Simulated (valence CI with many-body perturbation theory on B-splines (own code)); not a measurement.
The numbers below are computed, except where a source is named.
**Sensitivity of CI+MBPT for Rf89+**

Level of theory: valence CI with perturbative core correlation (CI+MBPT): five valence electrons over a frozen Dirac-Fock core [Ne], a basis of 6 s, 6 p, 5 d, 3 f, 1 g functions for each j, with the one-electron correlation potential Σ1, the two-electron term Σ2, the three-electron term Σ3, Breit, model QED; selected CI, second order for the rest, scaled by the run's own slope (own B-spline code, finite nucleus).

No measured spectrum was set against this ion. As an estimate, large intervals hold to a few tenths of a per cent, small ones and those within an open d or f shell to about a per cent. Among the levels kept, up to 870 cm⁻¹ of a level comes from second order outside the variational space, and about a tenth of that is noise between levels of different J, which matters for small intervals.

The reference run has the lowest level (3s^2 3p1/2^2 3p3/2) J=3/2 and an ionisation energy of 13577.5 eV. Its largest variational space holds 10000 state functions.

Levels are named by their leading jj configuration (3d3/2^4 stands for four electrons in 3d with j = 3/2), which in mixed levels can hold well under half, so a name can repeat and another be missing. Letters in brackets count levels of one name in rising energy.

Changed runs:
A. screening of Σ1 on → off
B. factor on the speed of light 1 → 10; QED terms on → off
C. shift of the energy in Σ1 (hartree) 0 → -147.267; factor on the speed of light 1 → 100; QED terms on → off
D. Davidson tolerance 2e-05 → 0.03 (bad on purpose)

Excitation energies of the reference run in cm⁻¹, and shifts in cm⁻¹:

```csv
Level,Reference,A,D
(3s^2 3p1/2^2 3d3/2) J=3/2,2891790,+6.2,0
(3s^2 3p1/2^2 3d5/2) J=5/2,6202770,+34,+0.1
(3s^2 3p1/2 3p3/2^2) J=3/2,15716700,+33,+0.2
(3s^2 3p1/2 3p3/2^2) J=5/2,15843300,+32,0
(3s^2 3p1/2 3p3/2^2) J=1/2,16044400,+33,0
(3s 3p1/2^2 3p3/2^2) J=5/2,18216000,+15,-0.1
(3s^2 3p1/2 3p3/2 3d3/2) J=3/2 [a],18457800,+29,-0.1
(3s^2 3p1/2 3p3/2 3d3/2) J=5/2 [a],18548600,+38,-0.1
(3s^2 3p1/2 3p3/2 3d3/2) J=1/2 [a],18558900,+27,0
(3s^2 3p1/2 3p3/2 3d3/2) J=1/2 [b],18623900,+31,0
(3s^2 3p1/2 3p3/2 3d3/2) J=3/2 [b],18642900,+32,-0.1
(3s^2 3p1/2 3p3/2 3d3/2) J=7/2,18684800,+39,+0.1
Ionisation energy (eV),13577.5,+0.0058,0
```

Run B ends with another lowest level, (3s^2 3p1/2 3p3/2^2) J=3/2, and an ionisation energy of 13122.8 eV.

Run C ends with another lowest level, (3s^2 3p1/2 3p3/2^2) J=3/2, and an ionisation energy of 13122.8 eV.

Timing: 5 timed runs behind this took 15 to 18 s of wall time each (median 17 s), on one thread of Arm Neoverse V1. The hosts were shared with other jobs.
